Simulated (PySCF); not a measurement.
These 9 structures share the formula C6H11F3Ge. Method used: PBE0-D3(BJ)/def2-SVP geometry optimisation, gas phase (PySCF). One conformer each; no zero-point energy, no entropy. No frequencies were run at this level. Point groups hold within 0.08 Å.

Question: Order them by energy at this level, lowest first, and give relative energies in kcal/mol.
A. `[CH3:1][Ge@@H:2]1[CH2:3][CH2:4][C@@H:5]([C:6]([F:7])([F:8])[F:9])[CH2:10]1` with C1–Ge2–C3–C4 -128°, Ge2–C3–C4–C5 36°, C3–C4–C5–C6 -178°, C4–C5–C10–Ge2 40°
B. `[CH3:1][C@@H:2]1[CH2:3][GeH2:4][CH2:5][C@H:6]1[C:7]([F:8])([F:9])[F:10]` with C1–C2–C3–Ge4 -86°, C2–C3–Ge4–C5 -14°, C3–Ge4–C5–C6 -10°, Ge4–C5–C6–C7 -92°
C. `[CH3:1][Ge@@H:2]1[CH2:3][CH2:4][CH2:5][C@@H:6]1[C:7]([F:8])([F:9])[F:10]` with C1–Ge2–C3–C4 -134°, Ge2–C3–C4–C5 39°, C3–C4–C5–C6 -52°, C4–C5–C6–C7 162°
D. `[CH3:1][C@@H:2]1[CH2:3][GeH2:4][CH2:5][C@@H:6]1[C:7]([F:8])([F:9])[F:10]` with C1–C2–C3–Ge4 -167°, C2–C3–Ge4–C5 11°, C3–Ge4–C5–C6 14°, Ge4–C5–C6–C7 90°
E. `[F:1][C:2]([F:3])([F:4])[CH2:5][C@H:6]1[CH2:7][CH2:8][CH2:9][GeH2:10]1` with C2–C5–C6–C7 165°, C5–C6–C7–C8 86°, C6–C7–C8–C9 54°, C7–C8–C9–Ge10 -40°, C8–C9–Ge10–C6 16°
F. `[CH3:1][Ge@@H:2]1[CH2:3][CH2:4][C@H:5]([C:6]([F:7])([F:8])[F:9])[CH2:10]1` with C1–Ge2–C3–C4 -100°, Ge2–C3–C4–C5 -40°, C3–C4–C5–C6 178°, C4–C5–C10–Ge2 -36°
G. `[CH3:1][Ge@@H:2]1[CH2:3][CH2:4][CH2:5][C@H:6]1[C:7]([F:8])([F:9])[F:10]` with C1–Ge2–C3–C4 -98°, Ge2–C3–C4–C5 -40°, C3–C4–C5–C6 52°, C4–C5–C6–C7 -162°
H. `[F:1][C:2]([F:3])([F:4])[GeH2:5][CH:6]1[CH2:7][CH2:8][CH2:9][CH2:10]1` with C2–Ge5–C6–C7 179°, Ge5–C6–C7–C8 -166°, C6–C7–C8–C9 27°, C7–C8–C9–C10 -2°, C8–C9–C10–C6 -23°
I. `[F:1][C:2]([F:3])([F:4])[C@@H:5]1[CH2:6][CH2:7][CH2:8][GeH2:9][CH2:10]1` with C2–C5–C6–C7 -66°, C5–C6–C7–C8 -66°, C6–C7–C8–Ge9 54°, C7–C8–Ge9–C10 -39°

Answer: C (0.0), G (0.5), F (0.7), A (0.8), I (4.3), B (5.7), D (6.7), E (9.1), H (21.3).

Neighbours under 2.5 kcal/mol apart ([CH3][Ge@@H]1[CH2]CC[C@@H]1C(F)(F)F and [CH3][Ge@@H]1[CH2]CC[C@H]1C(F)(F)F; [CH3][Ge@@H]1[CH2]CC[C@H]1C(F)(F)F and [CH3][Ge@@H]1[CH2]C[C@H](C(F)(F)F)[CH2]1; [CH3][Ge@@H]1[CH2]C[C@H](C(F)(F)F)[CH2]1 and [CH3][Ge@@H]1[CH2]C[C@@H](C(F)(F)F)[CH2]1; FC(F)(F)[C@@H]1CC[CH2][GeH2][CH2]1 and C[C@@H]1[CH2][GeH2][CH2][C@H]1C(F)(F)F; others) can change places with a better method, another conformer or zero-point energy. [CH3][Ge@@H]1[CH2]CC[C@@H]1C(F)(F)F and [CH3][Ge@@H]1[CH2]CC[C@H]1C(F)(F)F are stereoisomers, 0.5 kcal/mol apart in the conformers taken. [CH3][Ge@@H]1[CH2]C[C@H](C(F)(F)F)[CH2]1 and [CH3][Ge@@H]1[CH2]C[C@@H](C(F)(F)F)[CH2]1 are stereoisomers, 0.1 kcal/mol apart in the conformers taken. C[C@@H]1[CH2][GeH2][CH2][C@H]1C(F)(F)F and C[C@@H]1[CH2][GeH2][CH2][C@@H]1C(F)(F)F are stereoisomers, 1.0 kcal/mol apart in the conformers taken.

```json
{"SMILES": "[CH3][Ge@@H]1[CH2]CC[C@@H]1C(F)(F)F", "E (Eh)": "-2610.36538", "E rel (kcal/mol)": "0.0", "dipole (D)": "2.36", "point group": "C1", "A, B, C (MHz)": "1431, 812.7, 618.8"}
{"SMILES": "[CH3][Ge@@H]1[CH2]CC[C@H]1C(F)(F)F", "E (Eh)": "-2610.36455", "E rel (kcal/mol)": "0.5", "dipole (D)": "2.92", "point group": "C1", "A, B, C (MHz)": "1474, 757.9, 600.1"}
{"SMILES": "[CH3][Ge@@H]1[CH2]C[C@H](C(F)(F)F)[CH2]1", "E (Eh)": "-2610.36425", "E rel (kcal/mol)": "0.7", "dipole (D)": "2.40", "point group": "C1", "A, B, C (MHz)": "2129, 495.3, 468.0"}
{"SMILES": "[CH3][Ge@@H]1[CH2]C[C@@H](C(F)(F)F)[CH2]1", "E (Eh)": "-2610.36417", "E rel (kcal/mol)": "0.8", "dipole (D)": "2.56", "point group": "C1", "A, B, C (MHz)": "2123, 495.9, 463.9"}
{"SMILES": "FC(F)(F)[C@@H]1CC[CH2][GeH2][CH2]1", "E (Eh)": "-2610.35846", "E rel (kcal/mol)": "4.3", "dipole (D)": "2.20", "point group": "C1", "A, B, C (MHz)": "1601, 698.8, 595.5"}
{"SMILES": "C[C@@H]1[CH2][GeH2][CH2][C@H]1C(F)(F)F", "E (Eh)": "-2610.35632", "E rel (kcal/mol)": "5.7", "dipole (D)": "2.04", "point group": "C1", "A, B, C (MHz)": "1451, 727.5, 611.1"}
{"SMILES": "C[C@@H]1[CH2][GeH2][CH2][C@@H]1C(F)(F)F", "E (Eh)": "-2610.35468", "E rel (kcal/mol)": "6.7", "dipole (D)": "2.02", "point group": "C1", "A, B, C (MHz)": "1461, 742.0, 596.7"}
{"SMILES": "FC(F)(F)C[C@H]1CC[CH2][GeH2]1", "E (Eh)": "-2610.35080", "E rel (kcal/mol)": "9.1", "dipole (D)": "2.59", "point group": "C1", "A, B, C (MHz)": "1775, 574.1, 497.1"}
{"SMILES": "F[C](F)(F)[GeH2][CH]1CCCC1", "E (Eh)": "-2610.33149", "E rel (kcal/mol)": "21.3", "dipole (D)": "2.61", "point group": "C1", "A, B, C (MHz)": "1937, 552.1, 483.6"}
```

Question: How do the relative energies change in single points at PBE0/pcSseg-1 (no added dispersion term) on the same geometries?

Answer: 
```json
{"SMILES": "[CH3][Ge@@H]1[CH2]CC[C@@H]1C(F)(F)F", "PBE0-D3(BJ)/def2-SVP (kcal/mol)": "0.0", "PBE0/pcSseg-1 (kcal/mol)": "0.0", "shift": "0.0"}
{"SMILES": "[CH3][Ge@@H]1[CH2]CC[C@H]1C(F)(F)F", "PBE0-D3(BJ)/def2-SVP (kcal/mol)": "0.5", "PBE0/pcSseg-1 (kcal/mol)": "0.3", "shift": "-0.2"}
{"SMILES": "[CH3][Ge@@H]1[CH2]C[C@H](C(F)(F)F)[CH2]1", "PBE0-D3(BJ)/def2-SVP (kcal/mol)": "0.7", "PBE0/pcSseg-1 (kcal/mol)": "0.4", "shift": "-0.3"}
{"SMILES": "[CH3][Ge@@H]1[CH2]C[C@@H](C(F)(F)F)[CH2]1", "PBE0-D3(BJ)/def2-SVP (kcal/mol)": "0.8", "PBE0/pcSseg-1 (kcal/mol)": "0.5", "shift": "-0.3"}
{"SMILES": "FC(F)(F)[C@@H]1CC[CH2][GeH2][CH2]1", "PBE0-D3(BJ)/def2-SVP (kcal/mol)": "4.3", "PBE0/pcSseg-1 (kcal/mol)": "6.0", "shift": "+1.7"}
{"SMILES": "C[C@@H]1[CH2][GeH2][CH2][C@H]1C(F)(F)F", "PBE0-D3(BJ)/def2-SVP (kcal/mol)": "5.7", "PBE0/pcSseg-1 (kcal/mol)": "6.9", "shift": "+1.2"}
{"SMILES": "C[C@@H]1[CH2][GeH2][CH2][C@@H]1C(F)(F)F", "PBE0-D3(BJ)/def2-SVP (kcal/mol)": "6.7", "PBE0/pcSseg-1 (kcal/mol)": "8.2", "shift": "+1.5"}
{"SMILES": "FC(F)(F)C[C@H]1CC[CH2][GeH2]1", "PBE0-D3(BJ)/def2-SVP (kcal/mol)": "9.1", "PBE0/pcSseg-1 (kcal/mol)": "9.7", "shift": "+0.6"}
{"SMILES": "F[C](F)(F)[GeH2][CH]1CCCC1", "PBE0-D3(BJ)/def2-SVP (kcal/mol)": "21.3", "PBE0/pcSseg-1 (kcal/mol)": "20.5", "shift": "-0.8"}
```

Each column counts from its own lowest isomer. The order is unchanged; the largest shift is 1.7 kcal/mol.

Question: As an exercise, what shares would exp(−E/RT) give at 500 K from these electronic energies alone (no entropy, no degeneracies)?

Answer: RT = 0.994 kcal/mol: [CH3][Ge@@H]1[CH2]CC[C@@H]1C(F)(F)F 39.0 %, [CH3][Ge@@H]1[CH2]CC[C@H]1C(F)(F)F 23.1 %, [CH3][Ge@@H]1[CH2]C[C@H](C(F)(F)F)[CH2]1 19.1 %, [CH3][Ge@@H]1[CH2]C[C@@H](C(F)(F)F)[CH2]1 18.1 %, FC(F)(F)[C@@H]1CC[CH2][GeH2][CH2]1 0.5 %, C[C@@H]1[CH2][GeH2][CH2][C@H]1C(F)(F)F 0.1 %, C[C@@H]1[CH2][GeH2][CH2][C@@H]1C(F)(F)F under 0.1 %, FC(F)(F)C[C@H]1CC[CH2][GeH2]1 under 0.1 %, F[C](F)(F)[GeH2][CH]1CCCC1 under 0.1 %.

Wall-clock times with 21 atoms in the input: PBE0/pcSseg-1 NMR shielding (9 runs), 47 s to 2 min each; PBE0-D3(BJ)/def2-SVP geometry optimisation (9 runs), 2.5 to 11 min each. They ran on one thread of various Arm Neoverse processors. The times give a sense of scale, and aren't a controlled comparison. The hosts were shared with other jobs, which can slow a run.
